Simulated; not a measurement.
The numbers below are computed, except where a source is named.
Species: Rf III. Configuration: [Rn] 5f13 7s2 7p1 (not the ground configuration).

Level of theory: Dirac Kohn-Sham, LDA (Slater exchange, Perdew-Wang correlation), spin-unpolarised, spherical densities, point nucleus; open shells fill j = l - 1/2 first (a radial shooting solver on a logarithmic mesh with Libxc functionals).

Energy parts (hartree):
part                        energy
total                  -38758.4930
kinetic                 51992.3536
electron-nucleus      -104213.1038
Hartree                 14048.9260
exchange-correlation     -586.6688

Orbitals (lengths in bohr, moments of r in powers of bohr; <r^-3> diverges for s and p1/2; r(max) is where P^2 peaks):
| orbital | occ. | eigenvalue (hartree) | <1/r> | <r^4> | r(max) | <r^-3> |
|---|---|---|---|---|---|---|
| 1s1/2 | 2 | -5795.344 | 158.2 | 9.774e-08 | 0.006313 | - |
| 2s1/2 | 2 | -1137.837 | 41.20 | 0.00001237 | 0.03965 | - |
| 2p1/2 | 2 | -1100.573 | 40.96 | 6.787e-06 | 0.02711 | - |
| 2p3/2 | 4 | -835.8791 | 26.30 | 0.00001647 | 0.03778 | 55660 |
| 3s1/2 | 2 | -298.7258 | 14.66 | 0.0004418 | 0.1131 | - |
| 3p1/2 | 2 | -281.9731 | 14.51 | 0.0003663 | 0.1038 | - |
| 3p3/2 | 4 | -219.0459 | 10.60 | 0.0006955 | 0.1247 | 14590 |
| 3d3/2 | 4 | -194.1997 | 10.51 | 0.0004258 | 0.09487 | 2629 |
| 3d5/2 | 6 | -182.5404 | 9.846 | 0.0005054 | 0.1002 | 1863 |
| 4s1/2 | 2 | -82.13146 | 6.265 | 0.008492 | 0.2506 | - |
| 4p1/2 | 2 | -74.36590 | 6.136 | 0.008396 | 0.2456 | - |
| 4p3/2 | 4 | -56.97329 | 4.798 | 0.01473 | 0.2848 | 4114 |
| 4d3/2 | 4 | -45.18477 | 4.630 | 0.01442 | 0.2709 | 715.2 |
| 4d5/2 | 6 | -42.18533 | 4.394 | 0.01663 | 0.2815 | 490.2 |
| 4f5/2 | 6 | -26.64117 | 4.167 | 0.01471 | 0.2327 | 129.6 |
| 4f7/2 | 8 | -25.78855 | 4.079 | 0.01573 | 0.2372 | 119.0 |
| 5s1/2 | 2 | -20.28121 | 2.867 | 0.1321 | 0.5052 | - |
| 5p1/2 | 2 | -17.00905 | 2.747 | 0.1502 | 0.5139 | - |
| 5p3/2 | 4 | -12.31196 | 2.227 | 0.2676 | 0.5903 | 1103 |
| 5d3/2 | 4 | -7.64276 | 2.013 | 0.3906 | 0.6192 | 167.3 |
| 5d5/2 | 6 | -6.95730 | 1.915 | 0.4594 | 0.6424 | 112.1 |
| 5f5/2 | 6 | -1.70171 | 1.457 | 1.756 | 0.7319 | 18.27 |
| 5f7/2 | 7 | -1.58683 | 1.416 | 1.987 | 0.7471 | 16.32 |
| 6s1/2 | 2 | -3.81098 | 1.214 | 2.854 | 1.041 | - |
| 6p1/2 | 2 | -2.77514 | 1.094 | 4.241 | 1.114 | - |
| 6p3/2 | 4 | -1.96116 | 0.8777 | 8.830 | 1.320 | 179.2 |
| 7s1/2 | 2 | -0.84372 | 0.4736 | 92.60 | 2.439 | - |
| 7p1/2 | 1 | -0.61541 | 0.4036 | 172.2 | 2.819 | - |
| 7p3/2 | 0 | -0.50125 | 0.3436 | 311.9 | 3.329 | 26.85 |

The highest occupied level is 7p1/2 at -16.746 eV. Summed over all electrons, <r^2> = 67.85 bohr^2, which gives a Langevin (diamagnetic) susceptibility term of -53.7 x 10^-6 cm^3/mol.

Run on one thread of a shared host, so times are rough (AMD EPYC 7R43 64-Core Processor): 0.21 s of CPU time, 0.21 s wall, 15 iterations on 2626 mesh points.
